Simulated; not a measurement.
B2H7PSi2. Charge 0, multiplicity 1. The bonds changed during the relaxation, so this is another structure than the one it started from.

| atom | x (Å) | y (Å) | z (Å) |
| --- | --- | --- | --- |
| B1 | 0.785 | 0.396 | 0.127 |
| P2 | 1.678 | -1.379 | -0.287 |
| Si3 | 0.219 | -0.612 | -1.735 |
| B4 | -0.923 | 0.540 | -0.764 |
| Si5 | -1.136 | 0.162 | 1.109 |
| H6 | 0.524 | 0.162 | 1.394 |
| H7 | 1.458 | 1.379 | 0.170 |
| H8 | 0.697 | -2.116 | 0.434 |
| H9 | 0.872 | -0.106 | -2.979 |
| H10 | -1.378 | 1.530 | -1.249 |
| H11 | -1.265 | -1.183 | 1.720 |
| H12 | -1.531 | 1.228 | 2.059 |

(1) What are the harmonic wavenumbers in cm⁻¹ at PBE0-D4/def2-TZVP (finite differences of forces, unscaled)? (Best estimate.)

(2) Is this a minimum?

(3) Give the ideal-gas thermochemistry at 298.15 K and 1 bar (rigid rotor, harmonic oscillator; point group C1, symmetry number 1).

Answers

(1) The program gave: 153, 190, 288, 387, 418, 466, 514, 529, 566, 591, 617, 625, 651, 708, 729, 742, 774, 826, 873, 906, 936, 956, 1464, 1890, 2178, 2236, 2259, 2380, 2639, 2645.

(2) Yes, all 30 modes are real.

(3) Zero-point energy 186.2 kJ/mol; H(298) − E = 207.7 kJ/mol; entropy 343.2 J/(mol·K), of which translation 168.1, rotation 115.7, vibration 59.4; G(298) − E = 105.3 kJ/mol.

Wall-clock times of runs on this molecule (12 atoms): PBE0-D4/def2-TZVP relaxation, 30 s; PBE0-D4/def2-TZVP vibrational analysis, 3.8 min. They ran on 4 threads of Arm Neoverse V1. The hosts were shared, so the times are rough. The program was a development build.
